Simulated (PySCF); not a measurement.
Bonds (- single, = double, # triple, : aromatic): C1#C2 1.216 Å, C2-Ge3 1.904 Å, Ge3-Si4 2.383 Å. C1 carries H5; Ge3 carries H6, H7; Si4 carries H8, H9, H10.

Geometry: PBE0-D3(BJ)/def2-SVP; GIAO absolute shieldings from PySCF 2.14.0 with density-fitted response routines, gas phase, non-relativistic, averaged over equivalent atoms.

At PBE0/6-31G (70 basis functions, 11 s wall time on 1 thread of an Arm Neoverse N1, shared host):
```
    atoms  σ (ppm)
       C1    102.9
       C2    123.3
      Ge3   1901.2
      Si4    523.5
    H6/H7    28.22
H8/H9/H10    29.37
       H5    30.08
```

**Question.** Estimate the result of repeating the calculation with KT3/pcSseg-2.

**Answer.** 
```csv
atoms,σ at KT3/pcSseg-2,change
C1,88.2,-14.7
C2,106.3,-17.0
Ge3,1608.3,-292.9
Si4,453.9,-69.6
H6/H7,27.07,-1.15
H8/H9/H10,27.73,-1.64
H5,29.11,-0.97
```

The largest change is at Ge3 (germanium bonded to C, Si, 2 H). Cost: 262 basis functions, 28 s wall time on 1 thread of an x86-64 server CPU, shared host.

Relativistic effects, spin–orbit coupling among them, are left out; they matter for Ge and for the light atoms bonded to it.
